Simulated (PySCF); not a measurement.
## Finite-field polarisability of I⁺ (iodine, charge +1)

[Kr] 4d10 5s2 5p4, high-spin 3P determinant. Computed with PySCF 2.14 in aug-cc-pVTZ-DK3, with scalar relativity by spin-free X2C-1e. Frozen: [Kr] 4d10. Energy changes in a uniform field (μhartree):

```tsv
axis	F (au)	HF	MP2	CCSD	CCSD(T)
x	0.0032	-101.043	-101.392	-101.184	-101.292
x	0.0064	-404.238	-405.637	-404.805	-405.237
y	0.0031	-100.105	-101.094	-100.782	-101.032
y	0.0062	-400.548	-404.514	-403.263	-404.265
```

By symmetry the remaining axis equals x.

Task: Derive α along x at CCSD(T) from the two fields.

Result: With ΔE = −αF²/2 − γF⁴/24, α = −(16 ΔE(F) − ΔE(2F))/(6F²) = 19.78 bohr³.

Task: And the mean polarisability at each level?

Result: The components xx, yy, zz at CCSD(T) are 19.78, 21.02, 19.78, the third axis being equal by symmetry to one of the two computed. Means: HF 20.10, MP2 20.21, CCSD 20.16, CCSD(T) 20.20 bohr³.
